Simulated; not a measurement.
`N=[C]([AlH2])[SiH3]` and `N=C(F)[SiH3]` differ in one atom or group.

PBE0-D4/def2-TZVP geometries, multiplicity 1. Each molecule was computed in one conformer, which needn't be the lowest.

```tsv
property	`N=[C]([AlH2])[SiH3]`
LUMO energy (ωB97M-V/def2-TZVPP) / eV	-0.52
size of the dipole moment (ωB97M-V/def2-TZVPP) / D	1.60
HOMO energy (PBE0/def2-TZVPP) / eV	-6.53
ideal-gas entropy at 298 K and 1 bar (rigid rotor, harmonic PBE0-D4/def2-TZVP) / J/(mol·K)	346
HOMO–LUMO gap (B3LYP/def2-TZVPP) / eV	3.82
HOMO–LUMO gap (ωB97M-V/def2-TZVPP) / eV	8.22
```

Q: What does the change do to each property? (Estimate.)

A: the program gave:
| property | `N=C(F)[SiH3]` | shift |
| --- | --- | --- |
| LUMO energy (ωB97M-V/def2-TZVPP) / eV | 1.33 | 1.85 |
| size of the dipole moment (ωB97M-V/def2-TZVPP) / D | 2.99 | 1.39 |
| HOMO energy (PBE0/def2-TZVPP) / eV | -8.32 | -1.79 |
| ideal-gas entropy at 298 K and 1 bar (rigid rotor, harmonic PBE0-D4/def2-TZVP) / J/(mol·K) | 305 | -41 |
| HOMO–LUMO gap (B3LYP/def2-TZVPP) / eV | 6.98 | 3.16 |
| HOMO–LUMO gap (ωB97M-V/def2-TZVPP) / eV | 11.99 | 3.77 |

With PBE0 the HOMO falls by 1.79 eV and the LUMO rises by 1.44 eV, so the gap widens by about 3.23 eV. PBE moves the HOMO by -1.55 eV and ωB97M-V by -1.92 eV. The zero-point energy changes by -26.6 kJ/mol with -6 modes. Dipoles are sizes alone; their direction can turn.

B3LYP here is the variant with VWN-RPA as its local correlation; programs differ in this.

Positive LUMOs are unbound, so they and the gaps depend on the basis.

Wall times of runs on species here (8 to 10 atoms): PBE0-D4/def2-TZVPP single point (2 runs), 2.2 to 3.4 s each; B97M-V/def2-TZVPP single point (2 runs), 6.5 to 11 s each; wB97M-V/def2-TZVPP single point (2 runs), 8.5 to 14 s each; PBE0-D4/def2-TZVP relaxation (2 runs), 19 to 48 s each; PBE0-D4/def2-TZVP vibrational analysis (2 runs), 77 s to 2.3 min each. They ran on 2 threads of Arm Neoverse V2. The hosts were shared, and the program was a development build.
